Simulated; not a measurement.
Reactions of GeH$_{3}$NS (`[NH2][Ge][SH]`).

Gas-phase electronic energies from the program, PBE0-D4/def2-TZVP geometries. CCSD(T)/CBS adds triple-zeta CCSD(T) − MP2 to the extrapolated MP2 energy (def2 sets, frozen cores). This one scheme is used for every species, atoms too. DFT in def2-TZVPP. No spin–orbit coupling; open shells (•) take unrestricted orbitals. Spin–orbit coupling would lower the free atoms: a little for S; clearly for Ge. Bonds to Br, Ge are less sure, by a few kJ/mol each and by 10 to 20 or more in all where they break to atoms, as the def2 sets lack core-valence functions. Scalar relativity is left out up to krypton. Each species was taken in one conformer, which may not be the lowest.

```tsv
reaction	PBE-D4 (kJ/mol)
`[NH2][Ge][SH]` + CH₃OH → `C[O][Ge][NH2]` + H₂S	20
`[NH2][Ge][SH]` → Ge• + 3 H• + N• + S•	1895
`[NH2][Ge][SH]` + `O[SiH3]` → `[NH2][Ge][O][SiH3]` + H₂S	9
`[NH2][Ge][SH]` + H₂ → `[SH][GeH]` + NH₃	56
`[NH2][Ge][SH]` + HBr → `[NH2][Ge][Br]` + H₂S	-38
`[NH2][Ge][SH]` + H–F → `[F][Ge][SH]` + NH₃	-48
`[NH2][Ge][SH]` + CH₃SH → `C[S][Ge][NH2]` + H₂S	1
`[NH2][Ge][SH]` + HBr → `[SH][Ge][Br]` + NH₃	-71
`[NH2][Ge][SH]` + HCl → `[SH][Ge][Cl]` + NH₃	-60
`[NH2][Ge][SH]` + CH₃SH → `C[S][Ge][SH]` + NH₃	-45
```

Q: Give the CCSD(T)/CBS values in the same order. (An estimate is asked.)

A: the program gave: 13, 1855, -1, 57, -40, -39, 1, -62, -51, -36 kJ/mol.

Largest T1 diagnostic: 0.015, for `[SH][GeH]`.

Wall-clock times of runs on species here (2 to 9 atoms): PBE-D4/def2-TZVPP single point (19 runs), 0.1 to 3.8 s each; PBE0-D4/def2-TZVP vibrational analysis (17 runs), 0.15 s to 3.1 min each. They ran on 2 to 4 threads of various AMD EPYC, Arm Neoverse and Intel Xeon processors (where recorded). Some hosts were shared with other jobs. The program was a development build.
